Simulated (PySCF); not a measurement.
Isomers of C8H17P, one GFN2-xTB conformer each. Single-point energies are computed at PBE0/pcSseg-1 (PySCF, gas phase, no added dispersion term), electronic only.

Problem. Rank them by PBE0/pcSseg-1 energy, lowest first (kJ/mol).
A. `[CH2:1]=[CH:2][P:3]([CH2:4][CH2:5][CH3:6])[CH:7]([CH3:8])[CH3:9]` with C1–C2–P3–C4 -127°, C2–P3–C4–C5 71°, P3–C4–C5–C6 179°, C2–P3–C7–C8 -68°
B. `[CH2:1]=[CH:2][P@@:3](=[CH2:4])([CH3:5])[C:6]([CH3:7])([CH3:8])[CH3:9]` with C1–C2–P3–C4 -7°
C. `[CH3:1][C:2]([CH3:3])([CH3:4])[CH:5]1[CH2:6][P:7]([CH3:8])[CH2:9]1` with C2–C5–C6–P7 -141°, C5–C6–P7–C8 -84°, C6–P7–C9–C5 -13°, C2–C5–C9–P7 141°
D. `C=C[PH](C=C)(CC)CC`
E. `[CH3:1][CH2:2][P:3]([CH:4]([CH3:5])[CH3:6])[CH:7]1[CH2:8][CH2:9]1` with C1–C2–P3–C4 -170°, C2–P3–C4–C5 -73°, C2–P3–C7–C8 163°

Solution. C (0.0), A (37.9), E (42.0), B (182.2), D (320.7).

As drawn, the lowest has a four-membered ring and a quaternary carbon, which the highest lacks; the highest has a C=C bond outside aromatic rings, which the lowest lacks. Neighbours about 10 kJ/mol apart or less (C=CP(CCC)C(C)C and CCP(C(C)C)C1CC1) can change places with a better method, another conformer or zero-point energy. GFN2-xTB itself gives, in the same order: 0.0, 90.4, 62.7, 225.1, 302.7. Both levels put the same isomer lowest; measured from each level's own lowest isomer, the values differ by up to 52.5 kJ/mol (C=CP(CCC)C(C)C: 90.4 against 37.9).

Problem. Which frontier levels, dipoles and rotational constants go with these structures?

Solution. 
```csv
SMILES,"HOMO (eV, PBE0/pcSseg-1)",LUMO (eV),dipole (D),"A, B, C (MHz)"
CP1CC(C(C)(C)C)C1,-6.28,0.90,1.42,"2617, 790.2, 779.8"
C=CP(CCC)C(C)C,-6.63,-0.14,1.14,"1725, 873.2, 627.0"
CCP(C(C)C)C1CC1,-6.54,1.11,1.26,"1579, 1166, 725.8"
C=C[P@@](=C)(C)C(C)(C)C,-5.15,-0.41,3.00,"1777, 1089, 996.4"
C=C[PH](C=C)(CC)CC,-5.69,-0.56,0.30,"1385, 1113, 930.7"
```

Run times: 5 timed runs behind this (PBE0/pcSseg-1 NMR shielding; inputs of 26 atoms) took 61 s to 2.7 min of wall time each (median 90 s), on one thread of Arm Neoverse N1 or Arm Neoverse V1 (where recorded). Some hosts were shared with other jobs.
